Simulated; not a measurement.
Relaxation of a periodic cell of 13 atoms, LiSn₄S₈ (surface 1T-SnS2 monolayer, adsorbate Li), to a largest force component of 0.03 eV/Å in at most 60 steps.

Method: DFT PBE, scalar-relativistic, plane waves, PAW. Settings: cutoff 420 eV, k mesh 2x2x1, gaussian smearing 0.02 eV, spin collinear.

```xyz
13
Lattice="7.4000 0.0000 0.0000 -3.7000 6.4086 0.0000 0.0000 0.0000 15.9000" Properties=species:S:1:pos:R:3:forces:R:3
Sn 0.000 0.000 2.450 0.48 0.28 -0.52
S 1.850 1.068 3.900 0.00 0.00 0.66
S 0.000 2.136 1.000 -0.13 0.08 -0.23
Sn -1.850 3.204 2.450 0.00 0.00 -1.72
S 0.000 4.272 3.900 -0.17 -0.10 1.04
S -1.850 5.340 1.000 0.00 -0.16 -0.23
Sn 3.700 0.000 2.450 -0.48 0.28 -0.52
S 5.550 1.068 3.900 0.00 0.20 1.04
S 3.700 2.136 1.000 0.13 0.08 -0.23
Sn 1.850 3.204 2.450 0.00 -0.55 -0.52
S 3.700 4.272 3.900 0.17 -0.10 1.04
S 1.850 5.340 1.000 0.00 0.00 -0.01
Li 5.550 3.204 5.180 0.00 0.00 0.19
```

Where does it end, and by what steps?

The forces met the threshold. Limits of this set-up: coarse k mesh, slab without dipole correction, a typed lattice constant that wasn't relaxed here. After 6 steps the energy has fallen by 0.351 eV; Sn4 moved furthest, 0.18 Å.

```
step  energy less start (eV)  largest force component (eV/Å)  accepted
   0                  0.0000                           1.720       yes
   1                 -0.1606                           0.741       yes
   2                 -0.3373                           0.305       yes
   3                 -0.3477                           0.155       yes
   4                 -0.3496                           0.084       yes
   5                 -0.3509                           0.049       yes
   6                 -0.3511                           0.015       yes
```

```xyz
13
Lattice="7.4000 0.0000 0.0000 -3.7000 6.4086 0.0000 0.0000 0.0000 15.9000" Properties=species:S:1:pos:R:3
Sn 0.026 0.015 2.471
S 1.850 1.068 4.006
S 0.003 2.135 0.932
Sn -1.850 3.204 2.274
S -0.078 4.228 3.949
S -1.850 5.344 0.932
Sn 3.674 0.015 2.471
S 5.550 1.158 3.949
S 3.697 2.135 0.932
Sn 1.850 3.174 2.471
S 3.778 4.228 3.949
S 1.850 5.340 1.033
Li 5.550 3.204 5.213
```

Whether the end is a true minimum wasn't checked by a vibrational analysis.

Run time: 26 s on 2 threads of Intel(R) Xeon(R) 6975P-C (Granite Rapids), on a shared host, peak memory 1.1 GiB.
